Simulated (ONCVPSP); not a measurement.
PBEsol ONCV dataset for zinc, scalar-relativistic all-electron reference.

ONCVPSP 4.0.1 was run on this input:

```
# ATOM AND REFERENCE CONFIGURATION
# atsym  z   nc   nv     iexc    psfile
  Zn 30.00    4    3  -116133      upf
#
#   n    l    f
    1    0    2.00
    2    0    2.00
    2    1    6.00
    3    0    2.00
    3    1    6.00
    3    2   10.00
    4    0    2.00
#
# PSEUDOPOTENTIAL AND OPTIMIZATION
# lmax
    2
#
#   l,   rc,      ep,       ncon, nbas, qcut
    0    2.00    0.00    5    8    3.90
    1    0.90    0.00    4    7   17.70
    2    1.40    0.00    5   10   10.30
#
# LOCAL POTENTIAL
# lloc, lpopt,  rc(5),   dvloc0
    4    1    0.85    0.00
#
# VANDERBILT-KLEINMAN-BYLANDER PROJECTORs
# l, nproj, debl
    0    2    1.30
    1    1    0.60
    2    2    3.90
#
# MODEL CORE CHARGE
# icmod, fcfact, rcfact
    3    6.00    1.50
#
# LOG DERIVATIVE ANALYSIS
# epsh1, epsh2, depsh
   -5.00    5.00    0.04
#
# OUTPUT GRID
# rlmax, drl
    6.00    0.01
#
# TEST CONFIGURATIONS
# ncnf
    4
# nvcnf
#   n    l    f
    3
    3    1    6.00
    3    2   10.00
    4    0    1.00
#
    3
    3    1    6.00
    3    2   10.00
    4    0    0.00
#
    3
    3    1    6.00
    3    2    9.00
    4    0    0.00
#
    3
    3    1    6.00
    3    2    8.00
    4    0    0.00
#
```

Command:

```bash
oncvpsp.x < Zn.dat > Zn.out
```

The program printed (shortened: citation, most of the input echo, consistency checks and plot data are left out):

```
ONCVPSP  (Optimized Norm-Conservinng Vanderbilt PSeudopotential)
scalar-relativistic version 4.0.1

#   n    l    f        energy (Ha)
    1    0    2.00    -3.4975222E+02
    2    0    2.00    -4.2529183E+01
    2    1    6.00    -3.6876660E+01
    3    0    2.00    -4.7378355E+00
    3    1    6.00    -3.0596018E+00
    3    2   10.00    -3.7369768E-01
    4    0    2.00    -2.2043144E-01

Reference configufation results
  iterations    29
  all-electron total energy (Ha)   -1.79460084D+03

Begin loop to  construct optimized pseudo wave functions
and semi-local pseudopoentials for all angular momenta

   Wellstate for l =  0  n =  5
     eigenvalue =   1.0796
     asymptotic potential =   1.5796
     half-point radius =  3.4257

Calculating optimized projector #   1

 for l=   0

    Fraction of norm inside rc  0.306582
    Optimizing pswf for qcut=   3.89 a_B^-1,  ecut=   7.58 Ha
    Residual kinetic energy error=  2.80D-04 Ha

    Energy error per electron        Cutoff
         Ha          eV             Ha
         0.01000     0.27211        4.08
         0.00100     0.02721        6.44
         0.00010     0.00272       11.10
         0.00001     0.00027       28.26

Calculating optimized projector #   2

 for l=   0

    Fraction of norm inside rc  0.244471
    Optimizing pswf for qcut=   3.89 a_B^-1,  ecut=   7.58 Ha
    Residual kinetic energy error=  1.28D-03 Ha

    Energy error per electron        Cutoff
         Ha          eV             Ha
         0.01000     0.27211        5.50
         0.00100     0.02721       11.28
         0.00010     0.00272       48.10
         0.00001     0.00027       56.79

Calculating optimized projector #   1

 for l=   1

    Fraction of norm inside rc  0.773702
    Optimizing pswf for qcut=  17.69 a_B^-1,  ecut= 156.41 Ha
    Residual kinetic energy error=  1.04D-07 Ha

    Energy error per electron        Cutoff
         Ha          eV             Ha
         0.01000     0.27211       37.75
         0.00100     0.02721       66.57
         0.00010     0.00272       97.12
         0.00001     0.00027      116.18

   Wellstate for l =  2  n =  5
     eigenvalue =   3.5263
     asymptotic potential =   4.0263
     half-point radius =  2.6219

Calculating optimized projector #   1

 for l=   2

    Fraction of norm inside rc  0.850282
    Optimizing pswf for qcut=  10.29 a_B^-1,  ecut=  52.91 Ha
    Residual kinetic energy error=  3.48D-04 Ha

    Energy error per electron        Cutoff
         Ha          eV             Ha
         0.01000     0.27211       42.87
         0.00100     0.02721       49.48
         0.00010     0.00272      119.91
         0.00001     0.00027      193.27

Calculating optimized projector #   2

 for l=   2

    Fraction of norm inside rc  0.155568
    Optimizing pswf for qcut=  10.29 a_B^-1,  ecut=  52.91 Ha
    Residual kinetic energy error=  1.64D-03 Ha

    Energy error per electron        Cutoff
         Ha          eV             Ha
         0.01000     0.27211       45.64
         0.00100     0.02721       57.30
         0.00010     0.00272      206.85
         0.00001     0.00027      240.92

Construct Vanderbilt / Kleinmman-Bylander projectors

B matrix Hermiticity error, ll=   0
   1   2    6.9331E-05

  Orthonormal projector coefficients  8.5544E+00  1.0867E+00

B matrix Hermiticity error, ll=   2
   1   2   -4.4598E-04

  Orthonormal projector coefficients -9.0500E+00 -3.4796E+00

Model core correction analysis
  based on d2Exc/dn_idn_j

d2excae - all-electron derivatives

   -3.898227D-02   -2.963620D-02   -2.152193D-03
   -2.963638D-02   -2.745683D-02   -6.310749D-03
   -2.152084D-03   -6.309394D-03   -3.382482D-02

d2excps - pseudofunction derivatives with no core correction

   -4.689751D-02   -3.361069D-02   -1.667987D-03
   -3.361095D-02   -3.079315D-02   -6.258392D-03
   -1.667869D-03   -6.257024D-03   -3.394177D-02

rms 2nd derivative error    3.429673E-03

rmatch, rhocmatch    0.3701   56.1975

Teter function model core charge with specified parameters

d2excps - pseudofunction derivatives with core correction

   -3.930938D-02   -3.117690D-02   -1.659098D-03
   -3.117698D-02   -2.992669D-02   -6.257203D-03
   -1.658979D-03   -6.255835D-03   -3.394179D-02

rms 2nd derivative error    1.128427E-03

Pseudoatom total energy -168.235073

Diagnostic tests using Vanderbilt-Kleinman-Bylander pseudopotentials
  1 or more projectors used as specified by nproj input data

   l    rcore       rmatch      e in        delta e   norm test  slope test

   0   2.0114027   2.0724733  -0.2204314  -0.0000007   1.0000261   0.9998790
   0   2.0114027   2.0724733   1.0795686   0.0000014   1.0001233   1.0001233

   1   0.9023388   0.9297357  -3.0596018  -0.0000545   0.9999879   1.0000281

   2   1.4048184   1.4474718  -0.3736977  -0.0000032   1.0001309   1.0001429
   2   1.4048184   1.4474718   3.5263023   0.0000919   1.0001610   1.0001610

 Testing for bound ghosts
   n   l    E NL Schr. Eq   E Basis Diag.   E Cutoff

       0                       -1.632785     64.38  WARNING - GHOST(-)
   1   0       -0.220432       -0.212534     64.38

   2   1       -3.059656       -3.058967    190.10

   3   2       -0.373701       -0.372292    281.07

 Testing for highly-localized positive-energy ghosts
       l    <radius>/rc     E Basis Diag.   E Cutoff

Test configuration 0

   n   l     f        eae           eps        diff
   1   0  2.0000 -349.75222059
   2   0  2.0000  -42.52918286
   2   1  6.0000  -36.87665973
   3   0  2.0000   -4.73783554
   3   1  6.0000   -3.05960177   -3.05965630   -5.45D-05
   3   2 10.0000   -0.37369768   -0.37370086   -3.17D-06
   4   0  2.0000   -0.22043144   -0.22043210   -6.60D-07

    Total energies and differences
      AE_ref= -1.79460084D+03  AE_tst= -1.79460084D+03  dif=  0.00D+00
      PS_ref= -1.68235073D+02  PS_tst= -1.68235073D+02  dif= -1.14D-13
      PSP excitation error=  1.14D-13

Test configuration 1

   n   l     f        eae           eps        diff
   1   0  2.0000 -350.10909878
   2   0  2.0000  -42.87852933
   2   1  6.0000  -37.22663779
   3   0  2.0000   -5.09328912
   3   1  6.0000   -3.41559161   -3.41270255    2.89D-03
   3   2 10.0000   -0.72736627   -0.72668203    6.84D-04
   4   0  1.0000   -0.51395943   -0.51431993   -3.60D-04

    Total energies and differences
      AE_ref= -1.79460084D+03  AE_tst= -1.79423701D+03  dif=  3.64D-01
      PS_ref= -1.68235073D+02  PS_tst= -1.67871061D+02  dif=  3.64D-01
      PSP excitation error= -1.85D-04

Test configuration 2

   n   l     f        eae           eps        diff
   1   0  2.0000 -350.52298413
   2   0  2.0000  -43.28058947
   2   1  6.0000  -37.62968109
   3   0  2.0000   -5.50350710
   3   1  6.0000   -3.82627288   -3.81874116    7.53D-03
   3   2 10.0000   -1.13319042   -1.13133442    1.86D-03

    Total energies and differences
      AE_ref= -1.79460084D+03  AE_tst= -1.79356270D+03  dif=  1.04D+00
      PS_ref= -1.68235073D+02  PS_tst= -1.67196002D+02  dif=  1.04D+00
      PSP excitation error= -9.30D-04

Test configuration 3

   n   l     f        eae           eps        diff
   1   0  2.0000 -351.31403572
   2   0  2.0000  -44.09095770
   2   1  6.0000  -38.43814232
   3   0  2.0000   -6.27376670
   3   1  6.0000   -4.58887715   -4.58053235    8.34D-03
   3   2  9.0000   -1.86279921   -1.85435272    8.45D-03

    Total energies and differences
      AE_ref= -1.79460084D+03  AE_tst= -1.79207401D+03  dif=  2.53D+00
      PS_ref= -1.68235073D+02  PS_tst= -1.65711738D+02  dif=  2.52D+00
      PSP excitation error=  3.49D-03

Test configuration 4

   n   l     f        eae           eps        diff
   1   0  2.0000 -352.23149602
   2   0  2.0000  -45.03381277
   2   1  6.0000  -39.37890420
   3   0  2.0000   -7.14462274
   3   1  6.0000   -5.45017329   -5.43694634    1.32D-02
   3   2  8.0000   -2.69418860   -2.66963420    2.46D-02

    Total energies and differences
      AE_ref= -1.79460084D+03  AE_tst= -1.78980358D+03  dif=  4.80D+00
      PS_ref= -1.68235073D+02  PS_tst= -1.63456626D+02  dif=  4.78D+00
      PSP excitation error=  1.88D-02
```

Note: ghosts flagged at negative energy: s at -44.4 eV; no localised positive-energy state flagged. A true bound ghost makes a file unfit for plane-wave use.

The run took about 2.6 s on one core of a shared server CPU.
